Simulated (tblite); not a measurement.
CH7NO2Si2.
Bonds: N1–Si2, Si2–C3, C3–O4 (double), C3–O5, O5–Si6. Hydrogens: H7, H8 on N1; H9, H10 on Si2; H11, H12, H13 on Si6.

Computed geometry: GFN2-xTB, gas phase.

Q: List the bond lengths, angles and torsions at this level.

A: 
```tsv
bond	length (Å)	order
N1–Si2	1.720	single
Si2–C3	1.912	single
C3=O4	1.207	double
C3–O5	1.331	single
O5–Si6	1.662	single
N1–H7, N1–H8	1.008	single
Si2–H9	1.459	single
Si2–H10	1.469	single
Si6–H11, Si6–H12, Si6–H13	1.457	single
```

Bonds in one row agree within 0.01 Å and their mean is given. Orders are formal, as drawn. A selection of angles:
```tsv
angle	degrees
Si2–N1–H7	119.2
H7–N1–H8	110.0
N1–Si2–C3	103.1
N1–Si2–H9	107.0
N1–Si2–H10	116.8
C3–Si2–H9	110.0
C3–Si2–H10	107.5
H9–Si2–H10	112.1
Si2–C3–O4	125.6
Si2–C3–O5	113.3
O4–C3–O5	121.1
C3–O5–Si6	122.0
O5–Si6–H11	98.3
O5–Si6–H12	109.5
H11–Si6–H12	113.8
H12–Si6–H13	111.7
```

Dihedral angles: N1–Si2–C3–O4 82° (synclinal); Si2–C3–O5–Si6 178° (antiperiplanar). The mirror-image conformer, all signs reversed, is as good.

N1 (silicon-bound nitrogen) has angles 119.4°, 119.2° and 110.0°, sum 348.5°, 0.23 Å off the plane of its three neighbours. The C–O distances run from 1.207 Å (C3=O4, drawn double) to 1.331 Å (C3–O5, drawn single), a spread of 0.124 Å. Si6 (oxygen-bound silicon) is distorted tetrahedral (angles from 98.3° to 113.8°). Si2 (SiH2 silicon) is distorted tetrahedral (angles from 103.1° to 116.8°).

Point group: C1 (no symmetry element, even within 0.4 Å). GFN2-xTB frequencies show an imaginary mode (28i cm⁻¹), so the point is no minimum at that level. Torsions: H–N1–Si2–C3 -41° and 179°, N1–Si2–C3–O4 82°, Si2–C3–O5–Si6 178°.

Wall-clock times with 13 atoms in the input: GFN2-xTB harmonic vibrations run, 0.59 s; GFN2-xTB geometry optimisation, 0.75 s. They ran on one thread of Arm Neoverse N1. The times give a sense of scale, and aren't a controlled comparison. The hosts were shared with other jobs.
